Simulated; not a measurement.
Consider the substitution at a C–B bond: `C[BH][Zn][OH]` + `O[SiH](F)O[SiH2]Cl` → `CO[SiH](F)O[SiH2]Cl` + `[BH2][Zn][OH]`.

Program: an electronic-structure code. Geometries: PBE0-D4/def2-TZVP. ΔE: electronic, gas phase. CCSD(T)/CBS is the MP2 limit (def2-TZVPP, def2-QZVPP) plus CCSD(T) − MP2 in def2-TZVPP, frozen cores. Functionals use def2-TZVPP. B3LYP here is the variant with VWN-RPA as its local correlation; programs differ in this. Scalar relativity is left out up to krypton. One conformer a species, not always the lowest.

`C[BH][Zn][OH]`:

```xyz
9

C     0.068   -0.585   -1.574
B    -0.398    0.432   -0.498
Zn    0.157    0.393    1.474
O     0.713    0.274    3.169
H     0.092   -0.188   -2.592
H     0.979   -1.148   -1.368
H    -0.757   -1.322   -1.572
H    -1.202    1.257   -0.846
H     0.348    0.887    3.807
```

`O[SiH](F)O[SiH2]Cl`:

Z-matrix (Å, degrees):
```
Si
F 1 1.590
O 1 1.628 2 106.6
O 1 1.619 2 110.6 3 122.2
H 1 1.464 2 108.8 3 -118.7
Si 3 1.622 1 145.5 2 76.6
H 4 0.960 1 119.3 2 -72.8
Cl 6 2.062 3 109.2 1 15.8
H 6 1.476 3 110.5 1 -101.9
H 6 1.475 3 109.5 1 133.4
```

`CO[SiH](F)O[SiH2]Cl`:

Cartesian coordinates in Å:
```
C -1.804 -0.714 -0.921
O -0.479 -1.203 -0.951
Si 0.551 -1.257 0.290
F 1.902 -1.837 -0.297
O 0.844 0.211 0.919
Si 1.339 1.746 0.729
Cl 0.070 2.737 -0.543
H -2.271 -0.949 -1.877
H -2.388 -1.186 -0.123
H -1.818 0.370 -0.779
H 0.088 -2.126 1.383
H 1.274 2.420 2.040
H 2.689 1.790 0.131
```

`[BH2][Zn][OH]`:

Cartesian coordinates in Å:
```
B -0.068 1.417 0.446
Zn 0.028 -0.558 -0.040
O 0.118 -2.312 -0.346
H -0.129 2.274 -0.388
H -0.067 1.791 1.583
H 0.119 -2.612 -1.255
```

```
             level  ΔE (kcal/mol)  difference from CCSD(T)/CBS
            PBE-D4           27.2                          1.2
         r2SCAN-D4           27.0                          1.0
          B3LYP-D4           24.7                         -1.3
           ωB97M-V           26.1                          0.1
            B2PLYP           25.5                         -0.5
               PBE           27.6                          1.6
            r2SCAN           27.2                          1.2
             B3LYP           25.3                         -0.7
     HF/def2-TZVPP           21.0                         -5.0
   CCSD/def2-TZVPP           24.6                         -1.4
CCSD(T)/def2-TZVPP           25.1                         -0.9
     HF/def2-QZVPP           20.8                         -5.2
    MP2/def2-QZVPP           27.3                          1.3
SCS-MP2/def2-QZVPP           25.2                         -0.8
      HF/CBS(def2)           20.8                         -5.2
    CCSD/CBS(def2)           25.5                         -0.5
       CCSD(T)/CBS           26.0                            0
```

Largest T1 diagnostic among the species: 0.017.

In def2-TZVPP, CCSD(T) changes the Hartree–Fock value by +4.1 kcal/mol (the triples alone add +0.5 kcal/mol) and MP2 changes it by +5.8 kcal/mol.

CCSD(T)/CBS has its own doubt, a few kJ/mol, so smaller differences from it don't rank the levels.

Wall-clock times of runs on species here (6 to 13 atoms): PBE-D4/def2-TZVPP single point (4 runs), 1.1 to 4.1 s each on 2 to 4 threads, plus one NVIDIA H100 GPU for one of the runs; B3LYP-D4/def2-TZVPP single point (4 runs), 2.5 to 6 s each on 2 to 4 threads, plus one NVIDIA H100 GPU for one of the runs; B97M-V/def2-TZVPP single point (3 runs), 2.8 to 7.5 s each on 2 to 4 threads; wB97M-V/def2-TZVPP single point (4 runs), 4.6 to 10 s each on 2 to 4 threads, plus one NVIDIA H100 GPU for one of the runs; PBE0-D4/def2-TZVP relaxation (4 runs), 18 s to 2.6 min each on 2 to 4 threads, plus one NVIDIA H100 GPU for one of the runs; PBE0-D4/def2-TZVP vibrational analysis (3 runs), 62 to 67 s each on 2 to 4 threads. They ran on various AMD EPYC, Arm Neoverse and Intel Xeon processors. The hosts and some GPUs were shared with other jobs. The program was a development build.
